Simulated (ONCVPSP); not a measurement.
# bromine: ONCV pseudisation with PBEsol, scalar-relativistic reference atom.

```
Element                 : Br
Generator               : ONCVPSP 4.0.1
Type                    : optimised norm-conserving Vanderbilt (ONCV)
Functional              : PBEsol
Relativity              : scalar-relativistic
Frozen core             : [Ar] 3d10
Valence charge          : 7
Reference configuration : 4s2 4p5
Partial waves           : 4s: rc 1.45 bohr, ncon 4, nbas 8, qcut 3.7 1/bohr, 2 projectors, debl 1.6 Ha; 4p: rc 1.40 bohr, ncon 5, nbas 9, qcut 6.6 1/bohr, 1 projector
Local potential         : polynomial inside 1.30 bohr (lpopt 3, dvloc0 3 Ha)
Core correction         : Teter function, fcfact 4, rcfact 1.4
```

All-electron outer shells of the reference configuration (PBEsol, scalar-relativistic, ld1.x):

```csv
shell,level (eV),outermost node (bohr),outermost maximum (bohr)
3p,-173.26,0.21,0.48
3d,-66.71,–,0.43
4s,-20.13,0.67,1.41
4p,-7.85,0.70,1.66
```

What the tests gave:

| Property | Result |
| --- | --- |
| Cutoffs needed | 67 Ha and 117 Ha (the cutoffs (Ha) at which the residual kinetic energy of the hardest occupied pseudo-wave falls to 1 and 0.1 mHa per electron) |
| Ghost test | no bound ghost flagged; no localised positive-energy state flagged |
| Largest excitation error | -138 meV (all-electron minus pseudo) for 4s2 4p1, out of 4 test configurations |
| rms error of d²Exc/dni dnj | 4.19 mHa without and 0.83 mHa with the model core |

Generation and tests took about 2.3 s on one core of a shared server CPU.
